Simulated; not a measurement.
All-electron atom: Cs+ in [Xe]. Method: Dirac Kohn-Sham, PBE, spin-unpolarised, spherical densities, finite nucleus; Fermi nuclear charge, rms radius 4.8041 fm; computed with a radial shooting solver on a logarithmic mesh with Libxc functionals.

Normalised radial functions P(r) = r R(r) (large component), r in bohr:

```
   r/bohr * 4d5/2 (the largest magnitude, 1.21, reaches the edge; | marks zero)
  0.00325                             *
 0.004334                             *
 0.005735                             *
 0.007649                             *
  0.01012                             *
   0.0135                             *
  0.01786                             *
  0.02363                             *
  0.03152                             |*
   0.0417                             | *
  0.05562                             |   *
  0.07359                             |     *
  0.09815                             |         *
   0.1299                             |            *
   0.1718                             |              *
   0.2292                             |            *
   0.3032                             |   *
   0.4045                    *        |
   0.5351        *                    |
   0.7138  *                          |
   0.9444      *                      |
     1.25              *              |
    1.667                       *     |
    2.205                           * |
    2.941                             *
    3.891                             *
     5.19                             *
    6.867                             *
```

4d5/2: eigenvalue -78.469 eV, 1 radial node at r = 0.335 bohr, <r> = 0.841 bohr, 90 % of the charge inside 1.27 bohr.

Time and hardware: the calculation behind this took 0.12 s (wall time) on one thread of Intel Xeon Platinum 8375C. The host was shared, so the time is rough.
